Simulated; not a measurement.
A geometry optimisation was started from the structure below. F5OSi2 (intended: SMILES F[Si](F)O[Si](F)(F)F), positions of Si2 and F8 exchanged.

```xyz
8

F      2.2421    -1.0947     0.6078
Si    -2.2486     0.6473    -0.9464
F      2.3014     1.1692    -0.3870
O      0.1277    -0.2614    -0.6596
Si    -1.2378     0.0482     0.0975
F     -1.0854     1.0694     1.2828
F     -1.8358    -1.2846     0.6808
F      1.7365    -0.2934    -0.6758
```
Charge 0, spin multiplicity 2.

Level of theory: PBE0/def2-TZVP, unrestricted.

After 108 energy evaluations the energy has fallen by 27.57 eV and it ends as a complex of F4Si + FOSi (closest contact O4···F7 2.9 Å). Against the start: No longer counted as bonds: F1–F8 (1.60 → 7.23 Å), Si2–Si5 (1.57 → 4.21 Å), F3–F8 (1.59 → 5.26 Å), O4–Si5 (1.59 → 2.94 Å). Newly counted as bonds: F1–Si5 (3.70 → 1.57 Å), Si2–O4 (2.56 → 1.52 Å), Si2–F8 (4.10 → 1.58 Å), F3–Si5 (3.74 → 1.57 Å). The end point (Cs): very flat minimum (lowest mode 11 cm⁻¹; its symmetry is not resolved).

Final geometry:
```xyz
8

F      0.5516    -0.5275     3.0416
Si     0.1292     0.6044    -2.5768
F      1.4953     0.1446     0.8068
O     -0.5303     0.1473    -1.2858
Si     0.1792    -0.2907     1.5347
F     -0.8960     0.8404     1.4982
F     -0.3644    -1.6431     0.9763
F     -0.5644     0.7246    -3.9949
```

Another start of this set ends 2.74 eV lower at this level (the intended structure, SMILES F[Si](F)O[Si](F)(F)F; C1). At the end point <S²> = 0.76. Which piece holds the spin is not read from the run. Distances between the pieces and their soft modes are only loosely converged. Bonds are judged by distance (1.2 times the sum of covalent radii, 1.32 for bridging hydrogen, 1.5 where pieces are held stiffly; atoms across a flat four-ring of two O, N, S or halogen bridges, and doubly bridged s-block atoms, are not joined).
